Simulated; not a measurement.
Born–Oppenheimer molecular dynamics of C₅H₉FO (16 atoms, charge 0, multiplicity 1). It starts from a relaxed structure.

Computed with an electronic-structure code, UKS PBE-D4/STO-3G.

```
ensemble                      : NVE (velocity Verlet)
time step                     : 0.5 fs
steps asked                   : 316
starting velocities drawn for : 500 K
masses                        : H 3.016 u
seed                          : 51289
```

First frame:

```xyz
16
Properties=species:S:1:pos:R:3
C -0.326 -0.132 1.849
C -0.233 -0.742 0.430
C 1.162 -0.608 -0.295
C 0.499 0.209 -1.475
F 0.856 1.595 -1.496
C -0.928 0.139 -0.735
O -1.333 1.486 -0.402
H -1.324 -0.323 2.286
H 0.441 -0.562 2.521
H -0.185 0.965 1.793
H -0.601 -1.789 0.429
H 1.622 -1.562 -0.618
H 1.910 -0.014 0.269
H 0.591 -0.225 -2.504
H -1.736 -0.418 -1.274
H -0.438 1.961 -0.734
```

(1) What does the run give?

(2) What happens to the structure?

(3) How do temperature and energy run in time?

## Answers

(1) The run went to its last step.

```yaml
steps_done: 316
time_covered: 158 fs
mean_temperature_over_the_second_half: 246 K
spread_of_the_potential_energy_over_the_second_half: 3.5 meV per atom
mean_potential_energy_of_the_second_half_above_the_start: 28.8 meV per atom
```

The conserved energy stayed within 0.15 meV per atom of its start (net change 0.13 meV per atom), so the integration is sound. Over the second half the temperature averaged 0.49 of the 500 K drawn at the start: a run that starts near a minimum puts about half its kinetic energy into the potential. A run of 0.16 ps of so small a system gives no equilibrium averages. Limits of this set-up: minimal basis.

(2) The same pairs are bonded in the first frame and the last. Pairs count as bonded within 1.25 times the sum of covalent radii (0.12 Å more for H–H). Another seed would give other details.

(3) 
```tsv
time (fs)	T (K)	potential energy less start (eV)	conserved less start (meV/atom)
0	500	0.000	0.00
8	277	0.404	0.05
16	274	0.410	0.03
24	276	0.405	0.05
32	314	0.338	0.05
40	253	0.449	0.07
48	196	0.551	0.08
56	249	0.456	0.08
64	295	0.373	0.08
72	226	0.497	0.11
80	263	0.430	0.09
88	226	0.497	0.11
96	224	0.502	0.10
104	252	0.450	0.10
112	236	0.479	0.11
120	268	0.421	0.10
128	207	0.532	0.11
136	200	0.545	0.11
144	219	0.510	0.10
152	217	0.514	0.11
```

Run time: 25 min on 2 threads of Arm Neoverse N1, on a shared host, peak memory 0.13 GiB.
